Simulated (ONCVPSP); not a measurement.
**PBEsol ONCV dataset for aluminium, scalar-relativistic all-electron reference.**

| Property | Result |
| --- | --- |
| Element | Al |
| Generator | ONCVPSP 4.0.1 |
| Type | optimised norm-conserving Vanderbilt (ONCV) |
| Functional | PBEsol |
| Relativity | scalar-relativistic |
| Frozen core | [Ne] |
| Valence charge | 3 |
| Reference configuration | 3s1.75 3p1.25 |
| Partial waves | 3s: rc 2.20 bohr, ncon 4, nbas 7, qcut 2.9 1/bohr, 2 projectors, debl 1.8 Ha; 3p: rc 1.95 bohr, ncon 4, nbas 8, qcut 3.7 1/bohr, 2 projectors, debl 3.8 Ha; d scattering state at 0.34 Ha: rc 1.70 bohr, ncon 4, nbas 7, qcut 6.5 1/bohr, 3 projectors, debl 1.1 Ha |
| Local potential | polynomial inside 1.50 bohr (lpopt 2, dvloc0 3 Ha) |
| Core correction | polynomial model core, fcfact 0.45 |

All-electron outer shells of the reference configuration (PBEsol, scalar-relativistic, ld1.x):

| shell | level (eV) | outermost node (bohr) | outermost maximum (bohr) |
| --- | --- | --- | --- |
| 2s | -108.32 | 0.16 | 0.50 |
| 2p | -70.01 | – | 0.43 |
| 3s | -7.93 | 0.80 | 2.09 |
| 3p | -2.86 | 0.82 | 2.64 |

Calculated quality:

| Item | Value |
| --- | --- |
| Cutoffs needed | 6.2 Ha and 22 Ha (the cutoffs (Ha) at which the residual kinetic energy of the hardest occupied pseudo-wave falls to 1 and 0.1 mHa per electron) The cutoffs count occupied waves only; projector 3 of the d channel, the hardest unoccupied one, needs 21 Ha at the loose tolerance. |
| Ghost test | ghosts flagged at negative energy: p at -4119.9 eV; no localised positive-energy state flagged; a true bound ghost makes a file unfit for plane-wave use |
| Largest excitation error | -3.8 meV (all-electron minus pseudo) for 3s1 3p2, out of 4 test configurations |
| rms error of d²Exc/dni dnj | 1.81 mHa without and 0.16 mHa with the model core |

Generation and tests took about 4.2 s on one core of a shared server CPU.
